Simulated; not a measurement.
Reactions of FH5O2Si2, SMILES `O[SiH2][SiH](O)F`.

Computed with an electronic-structure code on PBE0-D4/def2-TZVP structures; ΔE is electronic, products minus reactants. CCSD(T)/CBS adds triple-zeta CCSD(T) − MP2 to the extrapolated MP2 energy (def2 sets, frozen cores). This one scheme is used for every species. Functionals use def2-TZVPP. Open shells (•) are unrestricted, without spin–orbit coupling. def2 core potentials past Kr. For Sn outer-core shells are correlated without core-valence functions, which leaves a few kJ/mol of doubt a bond. One conformer a species, not always the lowest.

```
                                                                        reaction  CCSD(T)/CBS(def2) (eV)
                             `O[SiH2][SiH](O)F` + NH₃ → `N[SiH2][SiH](O)F` + H₂O                    0.42
                         `O[SiH2][SiH](O)F` + `[OH]`• → `O[SiH][SiH](O)F`• + H₂O                       ?
                    `O[SiH2][SiH](O)F` + `C=CCl` → `O[SiH2]/C=C/Cl` + `O[SiH2]F`                       ?
            `O[SiH2][SiH](O)F` + `O[SiH](O)S` → `O[SiH2]S[SiH](O)O` + `O[SiH2]F`                   -1.06
                            `O[SiH2][SiH](O)F` + HCl → `O[SiH2][SiH](F)Cl` + H₂O                    0.02
                       `O[SiH2][SiH](O)F` + SiH₄ → `O[SiH2][SiH](O)[SiH3]` + H–F                    1.56
                         `O[SiH2][SiH](O)F` + `C=C` → `C=C[SiH](O)[SiH2]O` + H–F                    1.52
`O[SiH2][SiH](O)F` + `F[CH2][SnH2][SH]` → `O[SiH2][SiH](O)S` + `F[CH2][SnH2][F]`                       ?
                             `O[SiH2][SiH](O)F` + H₂S → `O[SiH2][SiH](F)S` + H₂O                    0.41
                                       `O[SiH2][SiH](O)F` → `O[SiH3]` + `O[Si]F`                    1.24
```

(1) Fill in the missing values. (Best estimate.)

Largest T1 diagnostic: 0.015, for `O[SiH][SiH](O)F`•.

Answers

(1) The program gave: `O[SiH2][SiH](O)F` + `[OH]`• → `O[SiH][SiH](O)F`• + H₂O: -1.37 eV; `O[SiH2][SiH](O)F` + `C=CCl` → `O[SiH2]/C=C/Cl` + `O[SiH2]F`: -0.30 eV; `O[SiH2][SiH](O)F` + `F[CH2][SnH2][SH]` → `O[SiH2][SiH](O)S` + `F[CH2][SnH2][F]`: +0.88 eV.

Wall-clock times of runs on species here (2 to 14 atoms): PBE0-D4/def2-TZVPP single point (25 runs), 0.15 to 7 s each on 2 to 4 threads, plus one NVIDIA H100 GPU for 2 of the runs; PBE0-D4/def2-TZVP relaxation (25 runs), 0.6 s to 2.3 min each on 2 to 4 threads, plus one NVIDIA H100 GPU for 3 of the runs. They ran on various AMD EPYC, Arm Neoverse and Intel Xeon processors (where recorded). Some hosts and some GPUs were shared, so the times are rough. The program was a development build.
